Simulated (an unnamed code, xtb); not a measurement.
Final energies of MoF3Cl3, multiplicity 1 in kcal/mol relative to the start "octahedral, trans Cl/Cl, Cl/F, F/F", each level at its own relaxed geometry (xtb for GFN2-xTB, else the unnamed code in def2-TZVP with def2 ECPs; the unnamed code runs restricted). Saddle points were followed down their imaginary modes. These are local relaxations, not a global search.

The structure taken as zero, at B3LYP (VWN5)-D3(BJ)/def2-TZVP with def2 ECPs:

```xyz
7

Mo     0.0291     0.0000     0.0000
F      0.0572     0.0000     1.8433
F      0.0572     0.0000    -1.8433
F      1.8849     0.0000     0.0000
Cl     0.1090     2.2845     0.0000
Cl    -2.2461     0.0000     0.0000
Cl     0.1090    -2.2845     0.0000
```
Charge 0, spin multiplicity 1.

```csv
start,ends at B3LYP (VWN5)-D3(BJ) as,GFN2-xTB,B3LYP (VWN5)-D3(BJ)
"octahedral, trans Cl/Cl, Cl/F, F/F","same bonds, octahedral, trans Cl/Cl, Cl/F, F/F (C2v)",0.0,0.0
trigonal prismatic,"same bonds, octahedral, trans Cl/F, Cl/F, Cl/F (C3v); against the zero: sorted bond angles differing by up to 91°",5.6,1.2
```

From the trigonal prismatic start, GFN2-xTB ends at the same isomer as B3LYP (VWN5)-D3(BJ): same bonds, octahedral, trans Cl/F, Cl/F, Cl/F (C3v); against B3LYP (VWN5)-D3(BJ): Cl–Mo 2.18 against 2.27 Å.
